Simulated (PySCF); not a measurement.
**Pauling's electronegativity from computed bond energies: partners of Cl**

PBE0 in PySCF with def2-TZVPP on every atom (core potentials on Ag, Cs, At), for the lowest determinant that a PBE0 search found; no spin–orbit coupling. De of Cl2 is 2.58 eV.

```csv
B,De(B₂) (eV),De(ClB) (eV)
Na,0.69,4.03
At,1.85,2.34
Cs,0.41,4.38
K,0.50,4.21
Ag,1.55,3.10
```

Question: With Δ = De(ClB) − [De(Cl₂) + De(B₂)]/2, give Δ and the electronegativity difference √(Δ/eV).

Answer: 

```csv
B,Δ (eV),√Δ
Na,2.40,1.55
At,0.12,0.35
Cs,2.88,1.70
K,2.67,1.63
Ag,1.03,1.02
```

The rule was made for single bonds and measured bond energies; here it is fed with computed well depths. With the arithmetic mean Δ turns negative when the two homonuclear bonds differ much, as for alkali hydrides.

Closed-shell solutions of metal pairs were not tested for spin polarisation, which can lower them a little. Weak bonds: Cs2. Basis-set superposition, not corrected here, can be much of De in a small basis, most of all at correlated wavefunction levels. Functionals without a dispersion term scatter widely for such bonds, and LDA overbinds them. These are scalar-relativistic numbers at best; spin–orbit coupling would shift them, the dissociation energy most.
